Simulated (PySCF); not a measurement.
Compound: C4H14PSi (charge +1).
Atom-mapped SMILES: `[CH3:1][C:2]([CH3:3])([CH3:4])[SiH2:5][PH3+:6]` (hydrogens: H7, H8, H9 on C1; H10, H11, H12 on C3; H13, H14, H15 on C4; H16, H17 on Si5; H18, H19, H20 on P6)

The same species was optimised twice, with GFN2-xTB and with PBE0-D3(BJ)/def2-SVP (PySCF), and the same property calculations (PySCF, gas phase) were run on both structures.

| coordinate | GFN2-xTB | PBE0-D3(BJ)/def2-SVP | change |
| --- | --- | --- | --- |
| C2–Si5 (Å) | 1.924 | 1.885 | -0.039 |
| Si5–P6 (Å) | 2.371 | 2.333 | -0.038 |
| C2–C4 (Å) | 1.533 | 1.539 | +0.006 |
| C1–C2 (Å) | 1.534 | 1.531 | -0.003 |
| C2–C3 (Å) | 1.534 | 1.531 | -0.003 |
| C4–C2–Si5 (°) | 109.3 | 104.0 | -5.3 |
| C2–Si5–P6 (°) | 102.6 | 107.1 | +4.5 |
| C1–C2–C3 (°) | 109.2 | 111.2 | +2.0 |
| C3–C2–C4 (°) | 109.4 | 110.5 | +1.1 |
| C1–C2–C4 (°) | 109.4 | 110.4 | +1.0 |
| C3–C2–Si5 (°) | 109.8 | 110.2 | +0.4 |
| C1–C2–Si5 (°) | 109.9 | 110.3 | +0.4 |
| C1–C2–Si5–P6 (°) | -60 | -62 | -2 |

Rotational constants: A = 3313, B = 1296, C = 1198 MHz (GFN2-xTB) against A = 3336, B = 1283, C = 1199 MHz (PBE0-D3(BJ)/def2-SVP). Point groups within 0.08 Å: Cs and Cs.

On the GFN2-xTB structure: HOMO (eV) -12.53 [PBE0/pcSseg-1]; LUMO (eV) -5.34 [PBE0/pcSseg-1]; GIAO shielding of C1/C3/C4 (mean) (ppm) 157.5 [PBE0/pcSseg-1]; GIAO shielding of C2 (ppm) 156.9 [PBE0/pcSseg-1]; GIAO shielding of Si5 (ppm) 361.9 [PBE0/pcSseg-1]; GIAO shielding of P6 (ppm) 517.9 [PBE0/pcSseg-1].

What do these properties become on the PBE0-D3(BJ)/def2-SVP structure?

```json
{"property": "HOMO (eV)", "level": "PBE0/pcSseg-1", "on GFN2-xTB": "-12.53", "on PBE0-D3(BJ)/def2-SVP": "-12.37", "change": "+0.16"}
{"property": "LUMO (eV)", "level": "PBE0/pcSseg-1", "on GFN2-xTB": "-5.34", "on PBE0-D3(BJ)/def2-SVP": "-5.01", "change": "+0.33"}
{"property": "energy, GFN2-xTB geometry as zero (kcal/mol)", "level": "PBE0/pcSseg-1", "on GFN2-xTB": "0.0", "on PBE0-D3(BJ)/def2-SVP": "-4.2", "change": "-4.2"}
{"property": "GIAO shielding of C1/C3/C4 (mean) (ppm)", "level": "PBE0/pcSseg-1", "on GFN2-xTB": "157.5", "on PBE0-D3(BJ)/def2-SVP": "157.2", "change": "-0.3"}
{"property": "GIAO shielding of C2 (ppm)", "level": "PBE0/pcSseg-1", "on GFN2-xTB": "156.9", "on PBE0-D3(BJ)/def2-SVP": "162.2", "change": "+5.3"}
{"property": "GIAO shielding of Si5 (ppm)", "level": "PBE0/pcSseg-1", "on GFN2-xTB": "361.9", "on PBE0-D3(BJ)/def2-SVP": "382.8", "change": "+20.9"}
{"property": "GIAO shielding of P6 (ppm)", "level": "PBE0/pcSseg-1", "on GFN2-xTB": "517.9", "on PBE0-D3(BJ)/def2-SVP": "489.9", "change": "-28.0"}
```

The heavy atoms differ by 0.076 Å rms after alignment. Among bonds between heavy atoms C2–Si5 and Si5–P6 change most and about equally (-0.039 to -0.038 Å). Changes are differences of the printed values. Neither structure is proved a minimum here. Geometry: PBE0-D3(BJ)/def2-SVP; no solvent, vibrations or thermal averaging.

Conformer computed: `[CH3:1][C:2]([CH3:3])([CH3:4])[SiH2:5][PH3+:6]`: C1–C2–Si5–P6 -62°.

Wall time of the runs with 20 atoms in the input: PBE0/pcSseg-1 NMR shielding (2 runs), 28 to 36 s each; PBE0-D3(BJ)/def2-SVP geometry optimisation, 51 s. They ran on one thread of Arm Neoverse V1 (where recorded). The times give a sense of scale, and aren't a controlled comparison. Some hosts were shared with other jobs, which can slow a run.
